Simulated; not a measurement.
Starting geometry of a relaxation: Ge2Si, start arrangement: linear chain, atoms in the order Ge-Ge-Si; pre-relaxed with PBE0-D3(BJ)/def2-TZVP. The geometry shown is the pre-relaxed one.

```xyz
3

Ge     0.0000     0.0000    -2.2369
Ge     0.0000     0.0000     0.0217
Si     0.0000     0.0000     2.2151
```
Charge 0, spin multiplicity 1.

Method: frozen-core MP2/def2-TZVP, restricted.

Convergence was not reached. Cause: geometry relaxation stalled after 50 steps at max|allowed force component| = 5.43e-1 eV/Å: a line search along the steepest descent rejected every trial down to a displacement of 7.6e-6 Å, where the energy changed by +4.48e-4 eV against the -7.35e-6 eV the forces predict. The energy disagrees with the forces at that scale, which further steps cannot mend.

It made 50 energy evaluations.
